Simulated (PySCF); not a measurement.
Isomers of C3H16Si4, mass 164.033 u with the commonest isotopes. Method used: PBE0/pcSseg-1 in PySCF (dipole) on a GFN2-xTB geometry, gas phase. One conformer each, none proved a minimum here; rigid rotors.

Question: Order these by rotational constant C, largest first.
A. `[CH3:1][SiH2:2][CH2:3][C@@H:4]([SiH3:5])[SiH2:6][SiH3:7]` with C1–Si2–C3–C4 174°, Si2–C3–C4–Si5 73°, C3–C4–Si6–Si7 56°
B. `[CH3:1][CH2:2][SiH2:3][Si@@H:4]([SiH3:5])[SiH2:6][CH3:7]` with C1–C2–Si3–Si4 178°, C2–Si3–Si4–Si5 -45°, Si3–Si4–Si6–C7 -58°
C. `[CH3:1][SiH2:2][CH2:3][SiH2:4][Si@H:5]([CH3:6])[SiH3:7]` with C1–Si2–C3–Si4 178°, Si2–C3–Si4–Si5 173°, C3–Si4–Si5–C6 42°
D. `CC(C)[Si]([SiH3])([SiH3])[SiH3]`
E. `[CH3:1][CH:2]([CH3:3])[SiH2:4][SiH2:5][SiH2:6][SiH3:7]` with C1–C2–Si4–Si5 -173°, C2–Si4–Si5–Si6 31°, Si4–Si5–Si6–Si7 59°

Answer: D (807.0 MHz), B (561.9 MHz), E (538.2 MHz), A (457.0 MHz), C (409.3 MHz).

Question: Order these by radius of gyration √(Σ m r²/M), largest first.
A. `CC(C)[Si]([SiH3])([SiH3])[SiH3]`
B. `[CH3:1][CH:2]([CH3:3])[SiH2:4][SiH2:5][SiH2:6][SiH3:7]` with C1–C2–Si4–Si5 -173°, C2–Si4–Si5–Si6 31°, Si4–Si5–Si6–Si7 59°
C. `[CH3:1][CH2:2][SiH2:3][Si@@H:4]([SiH3:5])[SiH2:6][CH3:7]` with C1–C2–Si3–Si4 178°, C2–Si3–Si4–Si5 -45°, Si3–Si4–Si6–C7 -58°
D. `[CH3:1][SiH2:2][CH2:3][SiH2:4][Si@H:5]([CH3:6])[SiH3:7]` with C1–Si2–C3–Si4 178°, Si2–C3–Si4–Si5 173°, C3–Si4–Si5–C6 42°
E. `[CH3:1][SiH2:2][CH2:3][C@@H:4]([SiH3:5])[SiH2:6][SiH3:7]` with C1–Si2–C3–C4 174°, Si2–C3–C4–Si5 73°, C3–C4–Si6–Si7 56°

Answer: D (2.870 Å), E (2.634 Å), B (2.539 Å), C (2.504 Å), A (2.292 Å).

Question: Order these by out-of-plane moment Σ m c² = (Ia + Ib − Ic)/2, smallest first.
A. `[CH3:1][SiH2:2][CH2:3][C@@H:4]([SiH3:5])[SiH2:6][SiH3:7]` with C1–Si2–C3–C4 174°, Si2–C3–C4–Si5 73°, C3–C4–Si6–Si7 56°
B. `[SiH3:1][CH2:2][C@@H:3]([SiH3:4])[CH2:5][SiH2:6][SiH3:7]` with Si1–C2–C3–Si4 -69°, C2–C3–C5–Si6 61°, C3–C5–Si6–Si7 44°
C. `CC(C)[Si]([SiH3])([SiH3])[SiH3]`
D. `[CH3:1][CH:2]([CH3:3])[SiH2:4][SiH2:5][SiH2:6][SiH3:7]` with C1–C2–Si4–Si5 -173°, C2–Si4–Si5–Si6 31°, Si4–Si5–Si6–Si7 59°
E. `[CH3:1][SiH2:2][CH2:3][SiH2:4][Si@H:5]([CH3:6])[SiH3:7]` with C1–Si2–C3–Si4 178°, Si2–C3–Si4–Si5 173°, C3–Si4–Si5–C6 42°
F. `[CH3:1][CH2:2][SiH2:3][Si@@H:4]([SiH3:5])[SiH2:6][CH3:7]` with C1–C2–Si3–Si4 178°, C2–Si3–Si4–Si5 -45°, Si3–Si4–Si6–C7 -58°

Answer: A (32.21 u·Å²), B (96.80 u·Å²), E (116.37 u·Å²), D (118.62 u·Å²), F (128.82 u·Å²), C (235.11 u·Å²).

```json
{"SMILES": "C[SiH2]C[SiH2][Si@H](C)[SiH3]", "point group": "C1", "Ia (u·Å²)": "259.86", "Ib (u·Å²)": "1207.67", "Ic (u·Å²)": "1234.79", "κ": "-0.99", "μa (D)": "0.41", "μb (D)": "0.47", "μc (D)": "1.34"}
{"SMILES": "CC(C)[SiH2][SiH2][SiH2][SiH3]", "point group": "C1", "Ia (u·Å²)": "358.47", "Ib (u·Å²)": "817.80", "Ic (u·Å²)": "939.03", "κ": "-0.82", "μa (D)": "0.31", "μb (D)": "0.39", "μc (D)": "0.42"}
{"SMILES": "C[SiH2]C[C@@H]([SiH3])[SiH2][SiH3]", "point group": "C1", "Ia (u·Å²)": "428.29", "Ib (u·Å²)": "742.03", "Ic (u·Å²)": "1105.91", "κ": "-0.38", "μa (D)": "0.46", "μb (D)": "0.56", "μc (D)": "0.18"}
{"SMILES": "[SiH3]C[C@@H]([SiH3])C[SiH2][SiH3]", "point group": "C1", "Ia (u·Å²)": "359.00", "Ib (u·Å²)": "776.76", "Ic (u·Å²)": "942.17", "κ": "-0.74", "μa (D)": "0.10", "μb (D)": "0.22", "μc (D)": "0.09"}
{"SMILES": "CC(C)[Si]([SiH3])([SiH3])[SiH3]", "point group": "near Cs", "Ia (u·Å²)": "539.57", "Ib (u·Å²)": "556.90", "Ic (u·Å²)": "626.26", "κ": "0.55", "μa (D)": "0.96", "μb (D)": "0.01", "μc (D)": "0.67"}
{"SMILES": "CC[SiH2][Si@@H]([SiH3])[SiH2]C", "point group": "C1", "Ia (u·Å²)": "437.79", "Ib (u·Å²)": "719.27", "Ic (u·Å²)": "899.43", "κ": "-0.52", "μa (D)": "0.44", "μb (D)": "0.43", "μc (D)": "0.72"}
```

Timing: 6 timed runs behind this (PBE0/pcSseg-1 NMR shielding; inputs of 23 atoms) took 46 s to 1.9 min of wall time each (median 95 s), on one thread of various Arm Neoverse processors. The hosts were shared with other jobs.
